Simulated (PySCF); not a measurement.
Identify the unknown among the candidates.

All candidates are C7H15N.

| technique | computed result |
| --- | --- |
| 1H NMR | chemical shifts (computed TMS as zero) by class: 5.16 (1 H), 2.87 (1 H), 2.17 (1 H), 1.89 (1 H), 1.79 (3 H), 1.75 (3 H), 0.97 (3 H), 0.49 (2 H) ppm [GIAO PBE0/pcSseg-1] |
| NMR, other nuclei | isotropic shieldings of nuclei other than C and H, by class: 233 (1 N) ppm [GIAO PBE0/pcSseg-1] |
| Dipole | 1.53 D [PBE0/pcSseg-1] |
| 13C NMR | chemical shifts (computed TMS as zero) by class: 137.4 (1 C), 137.4 (1 C), 54.7 (1 C), 44.1 (1 C), 29.6 (1 C), 19.6 (1 C), 18.7 (1 C) ppm [GIAO PBE0/pcSseg-1] |
| Rotational structure | rotational constants A, B, C: 3.487, 0.982, 0.917 GHz [GFN2-xTB] |

Electronic properties: PySCF, gas phase, density fitting. Levels stand in brackets. Geometry: GFN2-xTB, one conformer, isolated molecule. NMR classes are plain means over equivalent atoms (diastereotopic ones count apart unless rotation or inversion swaps them), as if these changed places fast.

Task: Which candidate is it?
A. `CC(C)=C[C@@H](C)CN`
B. `C[C@@H]1CCCCNC1`
C. `CCN(CC)C1CC1`

Result: A. It is `CC(C)=C[C@@H](C)CN`. Numbering: `[CH3:1][C:2]([CH3:3])=[CH:4][C@@H:5]([CH3:6])[CH2:7][NH2:8]`. Its formula, C7H15N, gives 1 degree of unsaturation: 0 rings and 1 π bond in the structure found. 7 carbons fall into 7 classes; from least to most shielded: alkene CH carbon [C4] (137.4 ppm), fully substituted alkene carbon [C2] (137.4 ppm), sp3 carbon bound to nitrogen [C7] (54.7 ppm), allylic carbon [C5] (44.1 ppm), allylic carbon [C3] (29.6 ppm), allylic carbon [C1] (19.6 ppm), methyl carbon [C6] (18.7 ppm). Hydrogen classes from least to most shielded: 1 H on an alkene CH carbon, C4 (5.16 ppm), 1 H on an sp3 carbon bound to nitrogen, C7 (2.87 ppm), 1 H on an sp3 carbon bound to nitrogen, C7 (2.17 ppm), 1 H on an allylic carbon, C5 (1.89 ppm), 3 H on an allylic carbon, C3 (1.79 ppm), 3 H on an allylic carbon, C1 (1.75 ppm, a mean of values up to 0.8 ppm apart in this geometry), 3 H on a methyl carbon, C6 (0.97 ppm, a mean of values up to 1.0 ppm apart in this geometry), 2 H on a primary amine nitrogen, N8 (0.49 ppm, a mean of values up to 1.0 ppm apart in this geometry). The other shieldings belong to: 233 ppm, primary amine nitrogen [N8]. The optimised geometry has point group C1 and is an asymmetric top.

The others, at the same levels:
- `C[C@@H]1CCCCNC1` fails: its computed 13C shifts are 54.9 (1 C), 50.3 (1 C), 40.8 (1 C), 36.0 (1 C), 34.9 (1 C), 22.2 (1 C), 18.1 (1 C) ppm, 1H shifts are 3.11 (1 H), 3.10 (1 H), 2.62 (1 H), 2.60 (1 H), 1.79 (1 H), 1.71 (1 H), 1.68 (1 H), 1.55 (1 H), 1.38 (1 H), 1.37 (1 H), 1.36 (1 H), 0.97 (3 H), 0.91 (1 H) ppm and rotational constant A is 2.811 GHz (against 3.487 GHz).
- `CCN(CC)C1CC1` fails: it has 4 carbon classes against 7; its computed 13C shifts are 54.2 (2 C), 34.7 (1 C), 13.0 (2 C), 9.5 (2 C) ppm, 1H shifts are 2.83 (4 H), 1.69 (1 H), 1.10 (6 H), 0.47 (2 H), 0.42 (2 H) ppm and rotational constant A is 2.204 GHz (against 3.487 GHz).

Each candidate is one conformer, not necessarily the lowest. Dipoles, sizes and rotational constants follow the conformer. The torsions of the flexible species, by atom-mapped SMILES:
- `[CH3:1][C:2]([CH3:3])=[CH:4][C@@H:5]([CH3:6])[CH2:7][NH2:8]`: C2–C4–C5–C6 130°, C4–C5–C7–N8 177°, H–N8–C7–C5 64°, H–N8–C7–C5 -56°
- `[CH3:1][CH2:2][N:3]([CH2:4][CH3:5])[CH:6]1[CH2:7][CH2:8]1`: C1–C2–N3–C4 158°, C2–N3–C4–C5 64°, C2–N3–C6–C7 162°

The conformers of `C[C@@H]1CCCCNC1` aren't listed.

Timing: 3 timed runs behind this (PBE0/pcSseg-1 NMR shielding; inputs of 23 atoms) took 38 to 79 s of wall time each, on one thread of Arm Neoverse V1 (where recorded). Some hosts were shared, so the times are rough.
